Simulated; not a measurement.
C₃H₁₂Cl₆In₃N₃⁻, that is (Cl2In-mu-NHMe)3 with one electron more, relaxed as a doublet with UKS PBE-D4/def2-SVP, starting from the PBE-D4/def2-SVP geometry of the neutral singlet. Force threshold 0.03 eV/Å.

In the def2 sets In takes a core potential; there is no spin–orbit coupling.

Start:

Cartesian coordinates in Å:
```
In -0.7284 0.7118 -1.7313
Cl -0.8477 2.8644 -0.7159
Cl -1.5524 0.2999 -3.9186
N -1.8818 -0.5607 -0.3407
C -3.1727 0.0865 0.0175
In -0.7171 -1.2794 1.3958
Cl -2.1758 -1.3194 3.2684
Cl 0.2769 -3.2390 0.4744
N 0.9209 0.1139 1.8788
C 0.4461 1.3779 2.5061
In 2.4049 0.3881 0.2506
Cl 3.1598 2.6346 0.3010
Cl 3.9819 -1.3627 0.5082
N 1.3977 0.1245 -1.7100
C 1.6507 -1.1884 -2.3647
H -2.0761 -1.4343 -0.8564
H -3.8261 0.1838 -0.8748
H -2.9761 1.1049 0.4077
H -3.7098 -0.4870 0.8010
H 1.4727 -0.4142 2.5756
H 1.3008 1.9974 2.8445
H -0.2177 1.1640 3.3689
H -0.1182 1.9710 1.7604
H 1.8450 0.8672 -2.2733
H 1.1949 -1.9966 -1.7602
H 2.7376 -1.3965 -2.4304
H 1.2101 -1.2119 -3.3826
```

```json
{"step": "1", "energy (eV)": "-98378.8133", "largest force component (eV/Å)": "0.980", "SCF passes": "24"}
{"step": "2", "energy (eV)": "-98379.0841", "largest force component (eV/Å)": "0.169", "SCF passes": "26"}
{"step": "3", "energy (eV)": "-98379.1019", "largest force component (eV/Å)": "0.129", "SCF passes": "22"}
{"step": "4", "energy (eV)": "-98379.1098", "largest force component (eV/Å)": "0.099", "SCF passes": "23"}
{"step": "5", "energy (eV)": "-98379.1327", "largest force component (eV/Å)": "0.132", "SCF passes": "26"}
{"step": "6", "energy (eV)": "-98379.1516", "largest force component (eV/Å)": "0.231", "SCF passes": "29"}
{"step": "7", "energy (eV)": "-98379.1736", "largest force component (eV/Å)": "0.120", "SCF passes": "26"}
{"step": "8", "energy (eV)": "-98379.1927", "largest force component (eV/Å)": "0.119", "SCF passes": "27"}
{"step": "9", "energy (eV)": "-98379.2009", "largest force component (eV/Å)": "0.140", "SCF passes": "26"}
{"step": "10", "energy (eV)": "-98379.2068", "largest force component (eV/Å)": "0.098", "SCF passes": "22"}
{"step": "11", "energy (eV)": "-98379.2101", "largest force component (eV/Å)": "0.055", "SCF passes": "22"}
{"step": "15", "energy (eV)": "-98379.2270", "largest force component (eV/Å)": "0.329", "SCF passes": "26"}
{"step": "19", "energy (eV)": "-98379.3837", "largest force component (eV/Å)": "0.285", "SCF passes": "26"}
{"step": "23", "energy (eV)": "-98379.4390", "largest force component (eV/Å)": "0.073", "SCF passes": "25"}
{"step": "27", "energy (eV)": "-98379.4571", "largest force component (eV/Å)": "0.145", "SCF passes": "23"}
{"step": "31", "energy (eV)": "-98379.5264", "largest force component (eV/Å)": "0.292", "SCF passes": "22"}
{"step": "35", "energy (eV)": "-98379.5577", "largest force component (eV/Å)": "0.136", "SCF passes": "21"}
{"step": "39", "energy (eV)": "-98379.5746", "largest force component (eV/Å)": "0.200", "SCF passes": "21"}
{"step": "43", "energy (eV)": "-98379.6167", "largest force component (eV/Å)": "0.276", "SCF passes": "21"}
{"step": "47", "energy (eV)": "-98379.6951", "largest force component (eV/Å)": "0.181", "SCF passes": "21"}
{"step": "51", "energy (eV)": "-98379.7712", "largest force component (eV/Å)": "0.269", "SCF passes": "20"}
{"step": "55", "energy (eV)": "-98379.8078", "largest force component (eV/Å)": "0.199", "SCF passes": "20"}
{"step": "59", "energy (eV)": "-98379.8146", "largest force component (eV/Å)": "0.031", "SCF passes": "21"}
{"step": "60", "energy (eV)": "-98379.8148", "largest force component (eV/Å)": "0.024", "SCF passes": "21"}
```

Force components are those of the run's own axes.

End:

```xyz
27

In   -0.6191   -1.9172   -1.5522
Cl   -0.7782    2.1371    0.3163
Cl   -1.5075   -1.3556   -3.8491
N    -2.2645   -0.8479   -0.3259
C    -3.1899    0.0548   -1.0261
In   -1.1399   -0.0841    1.4178
Cl   -2.5394    0.0771    3.3795
Cl   -0.2301   -2.5855    1.2057
N     0.9747    0.0713    2.1657
C     1.2596    1.2250    3.0328
In    2.1728   -0.0859    0.3353
Cl    3.5024    1.9229    0.1858
Cl    3.6506   -1.9820    0.3354
N     0.9034   -0.1743   -1.4385
C     1.7024   -0.0612   -2.6756
H    -2.7774   -1.6555    0.0602
H    -3.4573   -0.3427   -2.0295
H    -2.6947    1.0350   -1.1722
H    -4.1189    0.2337   -0.4403
H     1.1128   -0.8223    2.6622
H     2.3238    1.2575    3.3511
H     0.6123    1.2064    3.9357
H     1.0409    2.1549    2.4735
H     0.3057    0.6695   -1.3419
H     2.3994   -0.9208   -2.7503
H     2.3130    0.8681   -2.6862
H     1.0428   -0.0781   -3.5693
```

Bonds lost: In1–Cl2 (atoms count from 1). Bonds formed: In1–Cl8, Cl2–In6 (atoms count from 1).

No frequencies were taken in this run, so the end may be a saddle point.

It took 4.6 min on 2 threads of AMD EPYC 7R13 on a shared host and a share (18 GiB) of an NVIDIA H100 80GB HBM3.
